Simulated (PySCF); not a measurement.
The multiplicity was assumed; other spin states weren't computed. def2 core potentials replace the inner electrons of Ir.

Cartesian coordinates (Å):
```xyz
23

Ir    -0.0404    -0.1316    -0.4172
C      1.4387    -0.5020     0.8802
C     -1.3111    -0.3410     1.1174
C      1.4029    -0.5887     2.2688
C     -1.0497    -0.4439     2.4797
C      0.2322    -0.5477     3.0369
H      2.4654    -0.5564     0.4737
H     -2.3910    -0.2711     0.8912
H      2.3499    -0.7358     2.8065
H     -1.9017    -0.4846     3.1725
H      0.3207    -0.6356     4.1261
P      1.4883    -0.6317    -2.1417
H      1.2981    -1.7965    -2.9444
H      1.8227     0.2198    -3.2454
H      2.8279    -0.9082    -1.7404
P     -1.8830    -0.4588    -1.8520
H     -2.3041     0.4216    -2.9024
H     -1.9577    -1.6395    -2.6505
H     -3.1584    -0.5847    -1.2276
P      0.0598     2.1161    -0.5454
H      1.2053     2.7588     0.0027
H      0.0040     2.8768    -1.7557
H     -0.9188     2.8649     0.1670
```
Charge 0, multiplicity 1.

### Question
What HOMO–LUMO gap, total energy and dipole moment does PySCF 2.14.0 with TPSSh-D3(BJ)/def2-TZVP // r2SCAN-D4/def2-SVP give?

### Answer

```
Item                  Result
-------------  -------------
HOMO–LUMO gap        2.88 eV
total energy   -1327.6000 Ha
dipole moment         4.18 D
```
